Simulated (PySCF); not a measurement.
Cm(3+) (curium, charge +3) across methods

[Rn] 5f7, high-spin 8S determinant. All numbers are calculated (PySCF 2.14, scalar relativity by spin-free X2C-1e, in cc-pVDZ-X2C (9s8p6d4f1g, 100 functions)).

```
method   E (hartree)  mean ε 6p α (eV)  mean ε 6p β (eV)  mean ε 5f α (eV)  Σ⟨r²⟩ (bohr²)    ⟨S²⟩
   UHF  -31217.65065           -58.219           -53.389           -40.149          49.87  15.759
r2SCAN     -31226.06           -51.821           -48.604           -32.415          49.99  15.755
   LDA     -31209.02           -51.237           -48.517           -32.242          50.11  15.752
   PBE     -31227.07           -51.019           -48.098           -32.107          50.11  15.753
  PBE0     -31226.20           -53.082           -49.799           -34.358          49.96  15.754
```

Spin-orbit coupling, which splits the p, d and f shells strongly at this Z, is absent.
